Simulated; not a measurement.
Reactions of CH₆S₂Sn (`CS[S][SnH3]`).

Calculated with an electronic-structure code (gas phase, PBE0-D4/def2-TZVP geometries, no zero-point term in ΔE). CCSD(T)/CBS adds triple-zeta CCSD(T) − MP2 to the extrapolated MP2 energy (def2 sets, frozen cores). This one scheme is used for every species. DFT in def2-TZVPP. B3LYP here is the variant with VWN-RPA as its local correlation; programs differ in this. def2 core potentials past Kr. For Sn outer-core shells are correlated without core-valence functions, which leaves a few kJ/mol of doubt a bond. Each species was taken in one conformer, which may not be the lowest.

```json
{"reaction": "`CS[S][SnH3]` + `OCO` → `OC[O][SnH3]` + `CSS`", "PBE0-D4 (kJ/mol)": "63", "r2SCAN-D4 (kJ/mol)": "55", "B3LYP-D4 (kJ/mol)": "56"}
{"reaction": "`CS[S][SnH3]` + `COCS` → `SC[O][SnH3]` + `CSSC`", "PBE0-D4 (kJ/mol)": "1", "r2SCAN-D4 (kJ/mol)": "-5", "B3LYP-D4 (kJ/mol)": "-2"}
{"reaction": "`CS[S][SnH3]` + `COC(C)=N` → `CO[C](=N)[SnH3]` + `CSSC`", "PBE0-D4 (kJ/mol)": "121", "r2SCAN-D4 (kJ/mol)": "120", "B3LYP-D4 (kJ/mol)": "118"}
{"reaction": "`CS[S][SnH3]` + `N=CS` → `N=C[S][SnH3]` + `CSS`", "PBE0-D4 (kJ/mol)": "5", "r2SCAN-D4 (kJ/mol)": "4", "B3LYP-D4 (kJ/mol)": "6"}
{"reaction": "`CS[S][SnH3]` + HCl → `[Cl][SnH3]` + `CSS`", "PBE0-D4 (kJ/mol)": "-27", "r2SCAN-D4 (kJ/mol)": "-31", "B3LYP-D4 (kJ/mol)": "-29"}
{"reaction": "`CS[S][SnH3]` + CH₃NH₂ → `C[NH][SnH3]` + `CSS`", "PBE0-D4 (kJ/mol)": "81", "r2SCAN-D4 (kJ/mol)": "77", "B3LYP-D4 (kJ/mol)": "77"}
{"reaction": "`CS[S][SnH3]` + `C[SiH](O)S` → `C[SiH](O)[SnH3]` + `CSSS`", "PBE0-D4 (kJ/mol)": "128", "r2SCAN-D4 (kJ/mol)": "131", "B3LYP-D4 (kJ/mol)": "129"}
```

Q: Give the CCSD(T)/CBS values in the same order. (Estimate.)

A: The calculation gave: 57, -6, 121, 6, -25, 76, 141 kJ/mol.

Largest T1 diagnostic: 0.015, for `N=C[S][SnH3]`.

Wall-clock times of runs on species here (2 to 12 atoms): PBE0-D4/def2-TZVPP single point (18 runs), 0.2 to 9.5 s each; B3LYP-D4/def2-TZVPP single point (18 runs), 0.25 to 15 s each; PBE0-D4/def2-TZVP relaxation (18 runs), 0.65 s to 3.1 min each; PBE0-D4/def2-TZVP vibrational analysis (9 runs), 1.5 s to 9.3 min each. They ran on 2 to 4 threads of various AMD EPYC, Arm Neoverse and Intel Xeon processors (where recorded). Some hosts were shared, so the times are rough. The program was a development build.
